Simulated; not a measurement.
Reactions of `[SiH3][GaH][Cl]`.

Isolated molecules relaxed with PBE0-D4/def2-TZVP; ΔE leaves out vibrations. CCSD(T)/CBS adds triple-zeta CCSD(T) − MP2 to the extrapolated MP2 energy (def2 sets, frozen cores). This one scheme is used for every species, atoms too. Functionals use def2-TZVPP. Open shells (•) are unrestricted, without spin–orbit coupling. Spin–orbit coupling would lower the free atoms: a little for Cl, Si; clearly for Ga. Bonds to Ga, Se are less sure, by a few kJ/mol each and by 10 to 20 or more in all where they break to atoms, as the def2 sets lack core-valence functions. Scalar relativity is left out up to krypton. Each species was taken in one conformer, which may not be the lowest.

```
                                                                  reaction  ωB97X-V (kJ/mol)  HF/CBS(def2) (kJ/mol)  ωB97M-V (kJ/mol)  B2PLYP (kJ/mol)  CCSD(T)/CBS(def2) (kJ/mol)
                        `[SiH3][GaH][Cl]` + CH₃SH → `C[S][GaH][Cl]` + SiH₄               -74                    -77               -75              -77                         -78
                    `[SiH3][GaH][Cl]` + `C[SeH]` → `C[Se][GaH][Cl]` + SiH₄               -88                    -95               -90              -92                         -94
`[SiH3][GaH][Cl]` + `O=C(O)O[SiH3]` → `O=C(O)O[SiH2][SiH3]` + `[Cl][GaH2]`                18                     26                21               26                          24
                          `[SiH3][GaH][Cl]` + H₂O → `[OH][GaH][Cl]` + SiH₄               -51                    -64               -49              -55                         -45
                             `[SiH3][GaH][Cl]` + H₂ → `[SiH3][GaH2]` + HCl               115                    112               116              117                         118
              `[SiH3][GaH][Cl]` + `CCNCN` → `NC[NH][GaH][Cl]` + `CC[SiH3]`               -86                    -88               -88              -93                         -93
              `[SiH3][GaH][Cl]` + `[SiH3]S` → `[SiH3][S][GaH][SiH3]` + HCl                26                     42                24               26                          17
                              `[SiH3][GaH][Cl]` → `[Cl][GaH]`• + `[SiH3]`•               304                    204               295              280                         308
            `[SiH3][GaH][Cl]` + `N=C(N)O` → `N=C(N)O[SiH3]` + `[Cl][GaH2]`               -59                    -79               -61              -60                         -58
                                `[SiH3][GaH][Cl]` → Cl• + Ga• + 4 H• + Si•              1858                   1409              1834             1802                        1846
```

Largest T1 diagnostic: 0.015, for `[Cl][GaH]`•.

Wall-clock times of runs on species here (2 to 15 atoms): PBE0-D4/def2-TZVPP single point (23 runs), 0.05 to 6 s each on 2 to 4 threads, plus one NVIDIA H100 GPU for one of the runs; B97M-V/def2-TZVPP single point (20 runs), 0.15 to 13 s each on 2 to 4 threads; PBE0-D4/def2-TZVP relaxation (23 runs), 0.15 to 79 s each on 2 to 4 threads, plus one NVIDIA H100 GPU for 2 of the runs; PBE0-D4/def2-TZVP vibrational analysis (20 runs), 0.15 s to 2.8 min each on 2 to 4 threads, plus one NVIDIA H100 GPU for one of the runs. They ran on various AMD EPYC, Arm Neoverse and Intel Xeon processors (where recorded). Some hosts and some GPUs were shared, and the program was a development build.
